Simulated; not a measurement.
Reactions of C₇H₁₆, SMILES `CCC(CC)CC`.

Program: an electronic-structure code. Geometries: PBE0-D4/def2-TZVP. ΔE: electronic, gas phase. CCSD(T)/CBS adds triple-zeta CCSD(T) − MP2 to the extrapolated MP2 energy (def2 sets, frozen cores). This one scheme is used for every species. Elements past krypton have def2 core potentials. For In, Mo outer-core shells are correlated without core-valence functions, which leaves a few kJ/mol of doubt a bond. Each species was taken in one conformer, which may not be the lowest.

Q: Order these by ΔE at CCSD(T)/CBS, lowest first. (Best estimate.)
A. `CCC(CC)CC` + `N[SiH2][SiH2]N` → `CN[SiH2][SiH2]N` + `CCC(C)CC`
B. `CCC(CC)CC` + `[SiH3][CH]1[NH][AlH]1` → `C[N]1[AlH][CH]1[SiH3]` + `CCC(C)CC`
C. `CCC(CC)CC` + `[OH][InH2]` → `CC[O][InH2]` + `CCCCC`
D. `CCC(CC)CC` + `[OH][Mo]([OH])([F])([F])([F])[F]` → `C[O][Mo]([OH])([F])([F])([F])[F]` + `CCC(C)CC`
E. `CCC(CC)CC` + `NBN` → `CCNBN` + `CCCCC`
F. `CCC(CC)CC` + `CCC` → `CCC(CC)C(C)C` + `CC`

A: F (-0.02 eV), D (+0.11 eV), B (+0.20 eV), E (+0.31 eV), A (+0.42 eV), C (+0.53 eV).

Largest T1 diagnostic: 0.025, for `[OH][Mo]([OH])([F])([F])([F])[F]`.

Wall-clock times of runs on species here: PBE0-D4/def2-TZVP vibrational analysis (10 runs), 20 s to 5.3 min each. They ran on 2 to 4 threads of various AMD EPYC and Intel Xeon processors (where recorded), plus one NVIDIA H100 GPU for 2 of the runs. Some shared hosts and GPUs; development build.
